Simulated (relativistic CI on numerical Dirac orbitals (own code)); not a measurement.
Inner-shell lines of Sb21+

Method of calculation: Dirac-Coulomb-Breit CI, KLI orbitals optimised for each configuration, a model potential for QED, valence Slater integrals scaled by 0.85 (own radial code, finite nucleus).

Configurations in the expansion (outside the closed core [Ar]): 3d10.4s2, 3d9.4s2.4p, 3d9.4s2.4f, 3d9.4s2.5p, 3d9.4s.4p2, 3d10.4s.4p, 3d9.4s.4p.4f. Levels of other configurations are missing.

The table holds the strongest lines. The upper levels have an inner-shell vacancy. Auger decay, open to those above the ionisation limit, is not computed, and radiative decays to configurations outside the model are missing too. Absolute energies can be off by a few tenths of a per cent, so close lines can change order. LS names give the leading component, which can be well under half, for lower levels too. Brackets number the levels in order of energy.

```csv
E (eV),Upper,Lower,A (s⁻¹),gA (s⁻¹)
686.05,3d9.4s.4p.4f 3D_3 [206],3d10.4s.4p 3P°_2 [4],8.41e+11,5.89e+12
686.25,3d9.4s.4p.4f 5F_2 [137],3d10.4s.4p 3P°_1 [3],1.65e+12,8.25e+12
686.31,3d9.4s.4p.4f 3D_2 [207],3d10.4s.4p 3P°_2 [4],1.56e+12,7.81e+12
686.53,3d9.4s.4p.4f 5D_1 [139],3d10.4s.4p 3P°_1 [3],2.33e+12,6.99e+12
687.29,3d9.4s2.4f 3D°_1 [85],3d10.4s2 1S_0 [1],3.37e+12,1.01e+13
687.78,3d9.4s.4p.4f 3D_1 [285],3d10.4s.4p 1P°_1 [5],1.92e+12,5.77e+12
687.79,3d9.4s.4p.4f 3F_2 [286],3d10.4s.4p 1P°_1 [5],2.40e+12,1.20e+13
692.61,3d9.4s.4p.4f 3D_3 [242],3d10.4s.4p 3P°_2 [4],1.01e+12,7.04e+12
693.39,3d9.4s.4p.4f 3F_3 [250],3d10.4s.4p 3P°_2 [4],8.60e+11,6.02e+12
702.04,3d9.4s.4p.4f 3P_2 [293],3d10.4s.4p 3P°_2 [4],1.29e+13,6.45e+13
702.04,3d9.4s.4p.4f 3P_0 [229],3d10.4s.4p 3P°_1 [3],7.67e+12,7.67e+12
702.09,3d9.4s.4p.4f 3D_2 [230],3d10.4s.4p 3P°_1 [3],4.13e+12,2.06e+13
702.15,3d9.4s.4p.4f 3D_3 [294],3d10.4s.4p 3P°_2 [4],1.70e+12,1.19e+13
702.31,3d9.4s.4p.4f 3D_1 [234],3d10.4s.4p 3P°_1 [3],1.62e+13,4.86e+13
702.55,3d9.4s.4p.4f 3P_0 [236],3d10.4s.4p 3P°_1 [3],2.52e+13,2.52e+13
702.74,3d9.4s.4p.4f 3G_3 [296],3d10.4s.4p 3P°_2 [4],1.42e+12,9.94e+12
702.75,3d9.4s.4p.4f 3D_2 [238],3d10.4s.4p 3P°_1 [3],1.39e+13,6.97e+13
702.83,3d9.4s.4p.4f 3D_1 [220],3d10.4s.4p 3P°_0 [2],3.39e+13,1.02e+14
703.07,3d9.4s.4p.4f 3D_2 [243],3d10.4s.4p 3P°_1 [3],1.00e+13,5.00e+13
703.31,3d9.4s.4p.4f 1F_3 [299],3d10.4s.4p 3P°_2 [4],1.15e+12,8.03e+12
703.58,3d9.4s.4p.4f 1P_1 [317],3d10.4s.4p 1P°_1 [5],4.03e+13,1.21e+14
703.73,3d9.4s.4p.4f 3P_2 [302],3d10.4s.4p 3P°_2 [4],2.41e+13,1.20e+14
703.75,3d9.4s.4p.4f 3D_2 [249],3d10.4s.4p 3P°_1 [3],7.71e+12,3.86e+13
703.81,3d9.4s.4p.4f 1D_2 [318],3d10.4s.4p 1P°_1 [5],3.59e+13,1.80e+14
703.82,3d9.4s2.4f 1P°_1 [93],3d10.4s2 1S_0 [1],3.90e+13,1.17e+14
703.84,3d9.4s.4p.4f 5D_1 [252],3d10.4s.4p 3P°_1 [3],5.14e+12,1.54e+13
703.92,3d9.4s.4p.4f 3P_1 [303],3d10.4s.4p 3P°_2 [4],2.07e+13,6.20e+13
704.23,3d9.4s.4p.4f 3D_3 [305],3d10.4s.4p 3P°_2 [4],2.74e+13,1.92e+14
704.25,3d9.4s.4p.4f 3S_1 [306],3d10.4s.4p 3P°_2 [4],1.81e+13,5.44e+13
704.91,3d9.4s.4p.4f 3G_3 [308],3d10.4s.4p 3P°_2 [4],4.20e+12,2.94e+13
704.99,3d9.4s.4p.4f 3P_1 [263],3d10.4s.4p 3P°_1 [3],1.09e+13,3.28e+13
705.40,3d9.4s.4p.4f 5F_2 [265],3d10.4s.4p 3P°_1 [3],9.33e+11,4.66e+12
705.61,3d9.4s.4p.4f 1S_0 [319],3d10.4s.4p 1P°_1 [5],4.29e+13,4.29e+13
705.95,3d9.4s.4p.4f 1P_1 [272],3d10.4s.4p 3P°_1 [3],1.56e+12,4.69e+12
707.40,3d9.4s.4p.4f 3P_0 [278],3d10.4s.4p 3P°_1 [3],4.74e+12,4.74e+12
```

Cost: the run behind this took 0.91 s of wall time on one thread (processor not recorded).
